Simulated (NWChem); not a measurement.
```json
[
 {"": "A", "SMILES": "[Cl][Au]<-[OH2]", "formula": "AuH2OCl", "geometry optimised at": "PBE0/def2-SVP"},
 {"": "B", "SMILES": "CB(CC)F", "formula": "C3H8BF", "geometry optimised at": "PBE-D3(BJ)/def2-SVP"},
 {"": "C", "SMILES": "[Cl][Ti](=[O])[F]", "formula": "TiOClF", "geometry optimised at": "PBE0/def2-SVP"},
 {"": "D", "SMILES": "[NH2][CdH]", "formula": "CdNH3", "geometry optimised at": "PBE0/def2-SVP"}
]
```

Task: Rank by vertical ionisation energy (ΔSCF), lowest first, as NWChem gives it at PBE/def2-SVP; def2 core potentials past Kr. Flexible species stand in one conformer each, which need not be the lowest.

Result: D (8.82 eV), A (9.22 eV), B (10.01 eV), C (11.20 eV)
